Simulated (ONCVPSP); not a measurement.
## PBEsol ONCV dataset for francium, fully relativistic all-electron reference.

| Item | Value |
| --- | --- |
| Element | Fr (Z = 87) |
| Generator | ONCVPSP 4.0.1 |
| Type | optimised norm-conserving Vanderbilt (ONCV) |
| Functional | PBEsol |
| Relativity | fully relativistic |
| Frozen core | [Rn] |
| Valence charge | 1 |
| Reference configuration | 7s1 |
| Partial waves | 7s: rc 3.15 bohr, ncon 4, nbas 9, qcut 2.3 1/bohr, 3 projectors, debl 3.7 Ha; p scattering state at 0.07 Ha: rc 3.45 bohr, ncon 5, nbas 9, qcut 2.8 1/bohr, 3 projectors, debl 0.5 Ha; d scattering state at 0.05 Ha: rc 3.20 bohr, ncon 4, nbas 9, qcut 3.4 1/bohr, 3 projectors, debl 1.1 Ha |
| Local potential | polynomial inside 2.50 bohr (lpopt 3, dvloc0 0 Ha) |
| Core correction | none |

Open shells are filled in proportion to 2j + 1.

All-electron outer shells of the reference configuration (PBEsol, scalar-relativistic, ld1.x):

```json
{"shell": "7s", "level (eV)": "-2.17", "outermost node (bohr)": "2.12", "outermost maximum (bohr)": "4.58"}
```

Problem. Does this generation succeed?

Solution. No. ONCVPSP 4.0.1 stopped with "optimize: ERROR ps0norm > uunorm, code will stop": the continuity conditions at rc already need more norm inside rc than the all-electron wave has, so norm conservation cannot be met. It happened in the s channel.

The ONCVPSP run behind this lasted 1.2 s of wall time on one thread (processor not recorded).
